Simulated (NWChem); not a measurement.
|  | SMILES | formula | geometry optimised at |
|---|---|---|---|
| A | C#C/C=N/C | C4H5N | PBE0/def2-SVP |
| B | CC#CC(F)F | C4H4F2 | B3LYP/6-31G* (spherical d) |
| C | C1=CCN=C1 | C4H5N | PBE0/def2-SVP |
| D | C1=CC(C1)(F)F | C4H4F2 | B3LYP/6-31G* (spherical d) |

Rank by dipole moment, lowest first, as NWChem gives it at LDA (Slater exchange, VWN5)/def2-TZVP. Flexible species stand in one conformer each, which need not be the lowest.

A (1.34 D), C (2.08 D), D (2.49 D), B (3.19 D)
